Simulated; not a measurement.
Relaxing a trial structure of CHBClIn2

The starting geometry of this gas-phase doublet was optimised with GFN2-xTB.

```xyz
6

C    -0.5611   -0.9050    0.5607
B    -0.9649    0.3655    0.3610
Cl   -1.2061    2.0687    0.4934
In    0.8789   -0.8577    2.4901
In    0.3423    2.4230    2.6384
H    -0.6655   -1.8968    0.1597
```

**Question.** Predict what becomes of its bonds when it is optimised with B3LYP-D3(BJ)/def2-SVP.

**Answer.** A bond breaks, giving a structure given below by its coordinates. Contacts that open: Cl3–In5 (2.67 → 3.23 Å).

The energy falls by 0.32 eV over 11 steps:

```json
{"step": "1", "E − E(last) (eV)": "0.322"}
{"step": "2", "E − E(last) (eV)": "0.087"}
{"step": "3", "E − E(last) (eV)": "0.033"}
{"step": "4", "E − E(last) (eV)": "0.012"}
{"step": "5", "E − E(last) (eV)": "0.006"}
{"step": "7", "E − E(last) (eV)": "0.001"}
{"step": "8", "E − E(last) (eV)": "0.000"}
{"step": "9", "E − E(last) (eV)": "0.000"}
{"step": "10", "E − E(last) (eV)": "0.000"}
{"step": "11", "E − E(last) (eV)": "0.000"}
```

Final geometry (Å):

```yaml
atoms:
  - { symbol: C, position_ang: [-0.5607, -0.8996, 0.5638] }
  - { symbol: B, position_ang: [-0.9490, 0.3829, 0.3875] }
  - { symbol: Cl, position_ang: [-1.3838, 2.0664, 0.2557] }
  - { symbol: In, position_ang: [0.8403, -0.8676, 2.4342] }
  - { symbol: In, position_ang: [0.4977, 2.4394, 2.8494] }
  - { symbol: H, position_ang: [-0.6209, -1.9237, 0.2128] }
```

Frequencies at the end are all real (lowest 14 cm⁻¹). Open shells are spin-unrestricted. Atoms past krypton carry core potentials, without spin–orbit terms. Run with an electronic-structure code, 95 s on 2 threads of Arm Neoverse V1, on a shared host.
